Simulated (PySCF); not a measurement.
# Two-component Hartree-Fock for Db⁹²⁺ (dubnium, charge +92)

Start: [Ne] 3s2 3p1; 3p3/2 filled at m_j = +3/2. Calculated with PySCF 2.14 in an even-tempered Gaussian basis (17 s from 44 bohr⁻², ratio 2.4; 15 p from 57 bohr⁻², ratio 2.4; 4 d from 180 bohr⁻², ratio 2.6; 4 f from 270 bohr⁻², ratio 2.6): generalised Hartree-Fock with the X2C-1e Hamiltonian and a Gaussian nucleus; one run each with spin-orbit coupling (SO) screened by Boettger's factors, then bare. This is a chosen level, not necessarily the ground level.

```
spinor shell  electrons  ε, screened SO (eV)  ε, bare SO (eV)  weight of nominal j (bare SO)  rms radius, bare SO (bohr)
       1s1/2          2            -171812.5        -171805.8                          1.000                      0.0122
       2s1/2          2             -41644.3         -41642.7                          1.000                      0.0494
       2p1/2          2             -40738.8         -40911.0                          1.000                      0.0405
       2p3/2          4             -33018.5         -32986.8                          1.000                      0.0517
       3s1/2          2             -16715.7         -16715.4                          1.000                       0.121
       3p3/2          1             -14301.6         -14292.5                          1.000                       0.131
```

```tsv
quantity	screened SO	bare SO
E (hartree)	-26747.10326	-26754.96981
M_J	3/2	3/2
⟨J²⟩	3.750	3.750
⟨L²⟩	2.176	2.185
⟨S²⟩	0.926	0.935
```

Each row is a mean over spinors that exchange with the open shell spreads, by up to 43.976 eV (3s1/2).

Breit and QED terms are absent; they matter most for the inner s and p1/2 levels.

Densities and radii are taken from the X2C orbitals without a picture-change correction, which distorts them close to the nucleus.
